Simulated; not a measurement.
Values are calculated unless marked as measured or tabulated.
Kinetic energies: the exact non-interacting value of the Kohn-Sham orbitals and orbital-free approximations, in hartree. Species: Xe [Xe]; H 1s1; N3+ [He] 2s2. Level of theory: non-relativistic Kohn-Sham, exchange-only B88, spin-polarised, spherical densities, point nucleus (a radial shooting solver on a logarithmic mesh with Libxc functionals). Every spin shell is full or empty, so the densities are truly spherical. Functionals are evaluated on that one density, not self-consistently.

functional           Xe         H      N3+
exact           7232.12  0.497914  51.0727
Thomas-Fermi     6856.9   0.45222   45.662
TF + vW/9        7182.5   0.50754   50.764
TF + vW/5        7442.9   0.55180   54.846
APBEK            7239.6   0.50482   50.792
Perdew 92        7183.1   0.50765   50.774
Thakkar          7187.9   0.50661   50.879
Pearson          7166.5   0.48277   48.671
LKT              8577.8   0.80384   77.175
PG1              8287.5   0.76670   73.473
DePristo-Kress   7223.6   0.50714   50.089
Ernzerhof        7201.6   0.52553   51.768

Cost: 3 timed runs behind this needed 0.05 to 0.22 s of wall time each, on one thread (processor not recorded).
